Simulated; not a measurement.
`CN([SiH3])[SiH2]O` + `CNB[SiH3]` → `CN([SiH3])B[SiH3]` + `CN[SiH2]O`  (ligand exchange at the Si–N bond)

Program: an electronic-structure code. Geometries: PBE0-D4/def2-TZVP. ΔE: electronic, gas phase. CCSD(T)/CBS is the MP2 limit (def2-TZVPP, def2-QZVPP) plus CCSD(T) − MP2 in def2-TZVPP, frozen cores. Functionals use def2-TZVPP. B3LYP here is the variant with VWN-RPA as its local correlation; programs differ in this. Each species was taken in one conformer, which may not be the lowest.

**Question.** Is it downhill or uphill in electronic energy at CCSD(T)/CBS, and by how much? (Estimate.)

**Answer.** The program gave: Uphill: ΔE = +5.6 kcal/mol.

**Question.** What do these levels give: PBE0-D4, B3LYP-D4, ωB97X-V, ωB97M-V, B2PLYP, PBE, r2SCAN, MP2/def2-TZVPP, SCS-MP2/def2-TZVPP, HF/def2-QZVPP, SCS-MP2/def2-QZVPP, CCSD/CBS(def2)? (Estimate.)

**Answer.** The program gave: PBE0-D4 5.8, B3LYP-D4 5.9, ωB97X-V 5.8, ωB97M-V 5.7, B2PLYP 6.2, PBE 6.1, r2SCAN 6.2, MP2/def2-TZVPP 5.7, SCS-MP2/def2-TZVPP 5.9, HF/def2-QZVPP 6.4, SCS-MP2/def2-QZVPP 5.8, CCSD/CBS(def2) 5.7 kcal/mol.

Largest T1 diagnostic among the species: 0.014.

Wall times of runs on species here: CCSD(T)/def2-TZVPP single point (4 runs), 11 s to 9.9 min each. They ran on 2 to 4 threads of various AMD EPYC and Arm Neoverse processors, plus one NVIDIA H100 GPU for one of the runs. Shared hosts and GPUs; development build.
